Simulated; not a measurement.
Consider the substitution at a C–Ge bond: `C[BH][GeH2][CH3]` + `[SiH3][GeH2][SH]` → `C[S][GeH2][SiH3]` + `C[BH][GeH3]`.

Gas-phase electronic energies from the program, PBE0-D4/def2-TZVP geometries. CCSD(T)/CBS is the MP2 limit (def2-TZVPP, def2-QZVPP) plus CCSD(T) − MP2 in def2-TZVPP, frozen cores. Functionals use def2-TZVPP. B3LYP here is the variant with VWN-RPA as its local correlation; programs differ in this. For Ge outer-core shells are correlated without core-valence functions, which leaves a few kJ/mol of doubt a bond. Scalar relativity is left out up to krypton. Each species was taken in one conformer, which may not be the lowest.

`C[BH][GeH2][CH3]`:

Cartesian coordinates in Å:
```
C -2.262 0.775 -0.120
B -1.101 -0.251 -0.129
Ge 0.804 0.158 0.565
C 2.215 -0.781 -0.427
H -1.976 1.826 -0.067
H -2.801 0.548 0.817
H -2.999 0.623 -0.914
H -1.331 -1.377 -0.481
H 0.876 -0.305 2.042
H 1.120 1.672 0.574
H 3.190 -0.586 0.020
H 2.030 -1.856 -0.412
H 2.236 -0.447 -1.466
```

`[SiH3][GeH2][SH]`:

Z-matrix (Å, degrees):
```
Si
Ge 1 2.379
H 1 1.487 2 109.2
H 1 1.485 2 109.7 3 119.8
H 1 1.485 2 109.7 3 -119.8
S 2 2.232 1 106.0 3 -179.5
H 2 1.541 1 111.9 3 -60.4
H 2 1.541 1 111.9 3 61.4
H 6 1.343 2 95.1 1 -179.7
```

`C[S][GeH2][SiH3]`:

Cartesian coordinates in Å:
```
C -2.058 -0.389 0.454
S -1.245 1.133 1.009
Ge 0.874 0.467 0.930
Si 1.518 0.077 -1.332
H -1.757 -0.660 -0.559
H -3.129 -0.189 0.457
H -1.854 -1.217 1.134
H 1.024 -0.808 1.788
H 1.685 1.608 1.566
H 1.513 1.363 -2.075
H 0.553 -0.856 -1.972
H 2.876 -0.527 -1.401
```

`C[BH][GeH3]`:

Cartesian coordinates in Å:
```
C 1.131 0.620 0.943
B 0.051 -0.430 0.587
Ge -1.030 -0.405 -1.173
H 1.915 0.259 1.612
H 0.565 1.366 1.531
H 1.567 1.165 0.104
H -0.224 -1.283 1.385
H -0.674 -1.653 -2.010
H -0.751 0.829 -2.056
H -2.549 -0.468 -0.921
```

```csv
level,ΔE (kJ/mol)
PBE-D4,31.1
r2SCAN-D4,34.6
B3LYP-D4,33.0
ωB97X-V,35.2
B3LYP,36.7
HF/def2-TZVPP,39.6
MP2/def2-TZVPP,41.3
SCS-MP2/def2-QZVPP,38.4
```

What does CCSD(T)/CBS give? (Estimate.)

The calculation gave: +37.3 kJ/mol. The listed levels differ from it by -6.2, -2.7, -4.3, -2.1, -0.6, 2.3, 4.0, 1.1 kJ/mol.

Largest T1 diagnostic among the species: 0.012.

The D4 term adds −3.7 kJ/mol with B3LYP and −2.0 kJ/mol with PBE0; it sums over pairs of atoms, weighted by their polarisabilities, and B3LYP, whose exchange is more repulsive, gets the larger term.

CCSD(T)/CBS has its own doubt, a few kJ/mol and more with outer-core shells, so smaller differences from it don't rank the levels.

Wall times of runs on species here (9 to 13 atoms): PBE-D4/def2-TZVPP single point (4 runs), 2.9 to 3.6 s each on 2 to 4 threads; r2SCAN-D4/def2-TZVPP single point (4 runs), 5.5 to 6.5 s each on 2 to 4 threads; B3LYP-D4/def2-TZVPP single point (4 runs), 6 to 7 s each on 2 to 4 threads; MP2/def2-QZVPP single point (4 runs), 28 to 37 s each on 2 to 4 threads; PBE0-D4/def2-TZVP relaxation (4 runs), 30 to 78 s each on 2 to 4 threads; PBE0-D4/def2-TZVP vibrational analysis (2 runs), 2.3 to 2.8 min each on 2 threads. They ran on various Arm Neoverse and Intel Xeon processors (where recorded). Some hosts were shared with other jobs. The program was a development build.
